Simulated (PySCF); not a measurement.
## How methods differ on the ionisation energy of Am⁵⁸⁺

Am⁵⁸⁺ [Kr] 4d1 (2D) → Am⁵⁹⁺ [Kr] (1S), as a difference of total energies. Computed with PySCF 2.14 in an uncontracted even-tempered set (18 s from 8.6 bohr⁻², ratio 2.5; 14 p from 11 bohr⁻², ratio 2.5; 8 d from 11 bohr⁻², ratio 2.5; 4 f from 45 bohr⁻², ratio 2.7; 3 g from 68 bohr⁻², ratio 2.7), with the spin-free X2C one-electron Hamiltonian (Gaussian nucleus). Correlated levels: outer shells: [Ar] 3d10 frozen; virtual orbitals above 40 to 60 times the deepest correlated orbital energy dropped. The calculations carry no spin-orbit coupling.

```tsv
method	ionisation energy (eV)
UHF	3599.9
LDA	3603.0
PBE	3603.4
PBE0	3602.9
r2SCAN	3602.2
MP2 (outer shells)	3599.7
SCS-MP2 (outer shells)	3599.7
```

A first-order spin-orbit estimate (lowest level to lowest level, LS coupling) adds 42.167 eV.

Breit and QED terms and the two-electron picture change are absent.

First order in ζ underestimates the shift of j = l − 1/2 levels at high Z.

For comparison: 3641 ± 6 eV (theoretical estimate listed by NIST; NIST Atomic Spectra Database, ionization energies).
